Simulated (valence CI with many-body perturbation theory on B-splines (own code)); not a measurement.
Ladder of approximations for Lv77+

Computed by configuration interaction combined with many-body perturbation theory (CI+MBPT): three valence electrons over a frozen Dirac-Fock core [Kr], a basis of 9 s, 9 p, 10 d, 8 f, 5 g, 3 h, 1 i functions for each j, with the one-electron correlation potential Σ1 (screened to all orders), the two-electron term Σ2, the three-electron term Σ3, Breit, model QED; selected single and double excitations, second order for the rest (own B-spline code, finite nucleus).

No measured spectrum was set against this ion. As an estimate, large intervals hold to a few tenths of a per cent, small ones and those within an open d or f shell to about a per cent. The list stops below the first excitations out of the core. Only levels of the ground parity were solved; by the run's estimate the other parity begins above the list, which can be wrong where configurations are misplaced. The start configuration was taken from a lighter ion of the sequence.

Each rung adds one term. CI alone is the Dirac-Coulomb CI over the frozen core; QED comes last and gives the full result, which names the levels. Energies are above (4d3/2^3) J=3/2 on the same rung, in cm⁻¹.

Levels are named by their leading jj configuration (3d3/2^4 stands for four electrons in 3d with j = 3/2), which in mixed levels can hold well under half, so a name can repeat and another be missing. Letters in brackets count levels of one name in rising energy.

```json
{"Level": "(4d3/2^2 4d5/2) J=5/2 [a]", "CI alone": "1500150", "+ Σ1": "1503090", "+ Σ2": "1505260", "+ Σ3": "1505270", "+ Breit": "1483200", "Full": "1486130"}
{"Level": "(4d3/2^2 4d5/2) J=3/2", "CI alone": "1529970", "+ Σ1": "1532910", "+ Σ2": "1534550", "+ Σ3": "1534960", "+ Breit": "1514130", "Full": "1517060"}
{"Level": "(4d3/2^2 4d5/2) J=9/2", "CI alone": "1568110", "+ Σ1": "1571070", "+ Σ2": "1570200", "+ Σ3": "1570210", "+ Breit": "1541940", "Full": "1544870"}
{"Level": "(4d3/2^2 4d5/2) J=7/2", "CI alone": "1571380", "+ Σ1": "1574340", "+ Σ2": "1574260", "+ Σ3": "1573980", "+ Breit": "1547870", "Full": "1550810"}
{"Level": "(4d3/2^2 4d5/2) J=1/2", "CI alone": "1565060", "+ Σ1": "1568010", "+ Σ2": "1569270", "+ Σ3": "1569660", "+ Breit": "1548050", "Full": "1550980"}
{"Level": "(4d3/2^2 4d5/2) J=5/2 [b]", "CI alone": "1715170", "+ Σ1": "1718140", "+ Σ2": "1716880", "+ Σ3": "1716390", "+ Breit": "1695320", "Full": "1698260"}
```

**Question.** How does the ionisation energy move along the ladder, and which term matters most?

**Answer.** CI alone 6292.2, + Σ1 6295.6, + Σ2 6298.0, + Σ3 6298.0, + Breit 6290.2, + QED 6290.5 eV. The largest step is Breit, -7.7 eV.

Cost: the calculation behind this took 50 s of wall time on one thread of Arm Neoverse V1. The host was shared with other jobs, which can slow a run.
